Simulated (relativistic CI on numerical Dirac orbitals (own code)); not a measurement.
Method of calculation: Dirac-Coulomb-Breit CI, KLI orbitals optimised for each configuration, model QED, unscaled Slater integrals (own radial code, finite nucleus).

The strongest absorption lines from the ground level of an ion, among the configurations computed and to levels below about 2820 eV (vacuum wavelength in Å, gf): 7.6886 (0.13), 9.9875 (0.67), 10.456 (0.032), 11.123 (0.6), 11.948 (0.53), 28.457 (3.8), 35.073 (0.39), 40.267 (0.00074).

Q: Which ion is it?
A. Db⁵⁹⁺
B. Ac⁴³⁺
C. Bk⁵¹⁺
D. Md⁵⁵⁺

A: C. Bk⁵¹⁺ has 46 electrons and the ground level 4s²4p⁶4d¹⁰ ¹S0; the strongest line goes to 4s²4p⁶4d⁹4f ¹P°1. The pattern of lines fixes the number of electrons, and along that sequence the line energies rise steadily with the charge (about as its square where n changes within one kind of shell, about linearly where n is kept but much faster in heavy ions where fine structure, which grows about as Z⁴, sets the gap, and irregularly where shells cross), which fixes Z. Configurations outside the model, such as inner-shell arrays, can give stronger lines. At this charge energies of transitions that change n are usually good to better than 1 %, and those within a shell (Δn = 0) to a few per cent.

LS names give the leading component of a level, which can be under half, so a name can repeat, a term be missing and a line seem to break the LS rules.

Timing: the run behind this took 1.7 s of wall time on one thread of Intel Xeon 6975P-C (Granite Rapids). The host was shared with other jobs.
